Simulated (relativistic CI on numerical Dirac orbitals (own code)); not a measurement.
Ds XLIII: computed level list

Calculated at this level of theory: Dirac-Coulomb-Breit CI, orbitals from a KLI potential per configuration, QED by a radiative potential, unscaled Slater integrals (own radial code, finite nucleus).

CI space (outside the closed core [Kr] 4d10 4f14): 5s²5p⁶, 5s²5p⁵5d, 5s²5p⁵5f, 5s5p⁶5d, 5s²5p⁵5g, 5s5p⁶5f, 5s²5p⁵6s, 5s5p⁶5g, 5p⁶5d², 5p⁵5d³, 5p⁵5d²5f, 5p⁵5d²5g, 5p⁵5d²6s. Double excitations out of closed p, d and f shells are left out; levels of such configurations are missing from the list, as are those of other unlisted configurations, and high levels can miss mixing partners.

| No. | Configuration | Term | J | E (10³ cm⁻¹) | % | Next component (%) | Landé g | jj configuration (%) |
| --- | --- | --- | --- | --- | --- | --- | --- | --- |
| 1 | 5s²5p⁶ | ¹S | 0 | 0.0 | 100 |  |  | closed (100) |
| 2 | 5s²5p⁵5d | ³P° | 0 | 1245.0 | 100 |  |  | 5p3/2^3 5d3/2 (100) |
| 3 | 5s²5p⁵5d | ³P° | 1 | 1285.2 | 67 | 32 ³D° | 1.168 | 5p3/2^3 5d3/2 (97) |
| 4 | 5s²5p⁵5d | ³F° | 3 | 1299.1 | 55 | 37 ¹F° | 1.066 | 5p3/2^3 5d3/2 (100) |
| 5 | 5s²5p⁵5d | ³D° | 2 | 1308.4 | 54 | 19 ³F° | 1.071 | 5p3/2^3 5d3/2 (100) |
| 6 | 5s²5p⁵5d | ³F° | 4 | 1578.6 | 100 |  | 1.246 | 5p3/2^3 5d5/2 (100) |
| 7 | 5s²5p⁵5d | ¹D° | 2 | 1596.6 | 47 | 42 ³P° | 1.202 | 5p3/2^3 5d5/2 (100) |
| 8 | 5s²5p⁵5d | ³D° | 3 | 1633.5 | 70 | 28 ¹F° | 1.230 | 5p3/2^3 5d5/2 (100) |
| 9 | 5s²5p⁵5d | ¹P° | 1 | 1765.7 | 57 | 23 ³D° | 0.981 | 5p3/2^3 5d5/2 (96) |
| 10 | 5s²5p⁵5d | ³F° | 2 | 3132.1 | 74 | 21 ¹D° | 0.763 | 5p1/2 5p3/2^4 5d3/2 (100) |
| 11 | 5s²5p⁵5f | ³D | 1 | 3225.4 | 99 | 1 5s5p⁶5d ³D | 0.496 | 5p3/2^3 5f5/2 (99) |
| 12 | 5s²5p⁵5d | ³D° | 1 | 3254.7 | 45 | 42 ¹P° | 0.838 | 5p1/2 5p3/2^4 5d3/2 (99) |
| 13 | 5s²5p⁵5f | ³D | 2 | 3264.6 | 65 | 34 ³F | 0.992 | 5p3/2^3 5f5/2 (88) |
| 14 | 5s²5p⁵5f | ³G | 4 | 3272.9 | 56 | 40 ¹G | 1.035 | 5p3/2^3 5f5/2 (100) |
| 15 | 5s²5p⁵5f | ³F | 3 | 3292.0 | 53 | 22 ³G | 1.007 | 5p3/2^3 5f5/2 (99) |
| 16 | 5s²5p⁵5f | ³G | 5 | 3336.5 | 100 |  | 1.196 | 5p3/2^3 5f7/2 (100) |
| 17 | 5s²5p⁵5f | ¹F | 3 | 3355.9 | 47 | 40 ³D | 1.128 | 5p3/2^3 5f7/2 (99) |
| 18 | 5s²5p⁵5f | ³F | 4 | 3383.9 | 70 | 27 ¹G | 1.173 | 5p3/2^3 5f7/2 (100) |
| 19 | 5s²5p⁵5f | ¹D | 2 | 3409.4 | 64 | 22 ³F | 0.948 | 5p3/2^3 5f7/2 (88) |
| 20 | 5s²5p⁵5d | ³P° | 2 | 3444.9 | 46 | 37 ³D° | 1.280 | 5p1/2 5p3/2^4 5d5/2 (100) |
| 21 | 5s²5p⁵5d | ³F° | 3 | 3459.8 | 43 | 34 ¹F° | 1.107 | 5p1/2 5p3/2^4 5d5/2 (100) |
| 22 | 5s²5p⁵6s | ³P° | 2 | 3962.1 | 100 |  | 1.496 | 5p3/2^3 6s (100) |
| 23 | 5s²5p⁵6s | ¹P° | 1 | 3980.6 | 66 | 34 ³P° | 1.164 | 5p3/2^3 6s (100) |
| 24 | 5s5p⁶5d | ³D | 1 | 4106.3 | 99 | 1 5s²5p⁵5f ³D | 0.495 | 5s 5d3/2 (99) |
| 25 | 5s5p⁶5d | ³D | 2 | 4124.2 | 68 | 31 ¹D | 1.108 | 5s 5d3/2 (98) |
| 26 | 5s5p⁶5d | ³D | 3 | 4398.5 | 99 | 1 5s²5p⁵5f ³F | 1.325 | 5s 5d5/2 (99) |
| 27 | 5s5p⁶5d | ¹D | 2 | 4449.2 | 69 | 30 ³D | 1.047 | 5s 5d5/2 (99) |
| 28 | 5s²5p⁵5g | ³F° | 2 | 4915.2 | 99 | 1 5s5p⁶5f ³F° | 0.664 | 5p3/2^3 5g7/2 (99) |
| 29 | 5s²5p⁵5g | ³F° | 3 | 4939.3 | 75 | 19 ³G° | 1.013 | 5p3/2^3 5g7/2 (55) |
| 30 | 5s²5p⁵5g | ³H° | 5 | 4946.7 | 55 | 42 ¹H° | 1.021 | 5p3/2^3 5g7/2 (100) |

Energies count from the lowest computed level; ° marks odd parity. Filled j subshells are mostly left out of the jj labels.

The mean weight of the leading LS term, summed over parents, in these 30 levels is 71 %, and that of the leading jj configuration (from the same eigenvectors) 97 %, so jj coupling describes them better and the LS labels are nominal.

At this charge energies of transitions that change n are usually good to better than 1 %, and those within a shell (Δn = 0) to a few per cent.

LS names give the leading component of a level, which can be under half, so a name can repeat, a term be missing and a line seem to break the LS rules.

Run time: the calculation behind this took 1.2 s of wall time on one thread of Arm Neoverse V2. The host was shared with other jobs.
